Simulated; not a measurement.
System: GaP, net charge 0, triplet state. 
Structure (B3LYP-D3(BJ)/def2-TZVP minimum search):
SMILES: [P]=[Ga]
```xyz
2

Ga     0.0000     0.0000    -0.8088
P      0.0000     0.0000     1.6715
```
Charge 0, spin multiplicity 3.

### Question
Give the harmonic wavenumbers at B3LYP-D3(BJ)/def2-TZVP (finite differences of forces, unscaled).

### Answer
283 cm⁻¹. Zero-point energy 0.4 kcal/mol.

### Question
From these and the geometry, give the ideal-gas thermochemistry at 298.15 K and 1 atm (rigid rotor, harmonic oscillator).

### Answer
Point group C∞v, rotational symmetry number 1. Rotational constants 3.831, 3.831 GHz. S(trans) 39.74, S(rot) 16.68, S(vib) 1.52, S(elec, spin only) 2.18, S 60.1 cal/(mol K). H(298) - H(0) 2.35 kcal/mol; G - E(el) -15.2 kcal/mol.
